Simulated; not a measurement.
Reaction (formal exchange of groups at a C–I bond): `BC(=C)CI` + SiH₄ → `BC(=C)C[SiH3]` + HI

Program: an electronic-structure code. Geometries: PBE0-D4/def2-TZVP. ΔE: electronic, gas phase. CCSD(T)/CBS adds triple-zeta CCSD(T) − MP2 to the extrapolated MP2 energy (def2 sets, frozen cores). This one scheme is used for every species. Functionals use def2-TZVPP. Elements past krypton have def2 core potentials. For I outer-core shells are correlated without core-valence functions, which leaves a few kJ/mol of doubt a bond. Each species was taken in one conformer, which may not be the lowest.

(1) Is it downhill or uphill in electronic energy at CCSD(T)/CBS, and by how much? (Best estimate.)

(2) What do these levels give: PBE0-D4, r2SCAN, CCSD/def2-TZVPP, MP2/def2-QZVPP, SCS-MP2/def2-QZVPP, CCSD/CBS(def2)? (Best estimate.)

Largest T1 diagnostic among the species: 0.011.

Answers

(1) The calculation gave: Downhill: ΔE = -29.4 kJ/mol.

(2) Computed: PBE0-D4 -37.2, r2SCAN -35.7, CCSD/def2-TZVPP -34.2, MP2/def2-QZVPP -27.2, SCS-MP2/def2-QZVPP -25.9, CCSD/CBS(def2) -31.6 kJ/mol.

From PBE to PBE0 (25 % exact exchange), in def2-TZVPP and without D4, ΔE moves by −3.7 kJ/mol.

Wall times of runs on species here (2 to 14 atoms): PBE0-D4/def2-TZVPP single point (4 runs), 0.35 to 2.9 s each; CCSD(T)/def2-TZVPP single point (4 runs), 0.8 s to 3.9 min each. They ran on 2 to 4 threads of Arm Neoverse V2 or Intel Xeon 6975P-C (where recorded). Some hosts were shared, and the program was a development build.
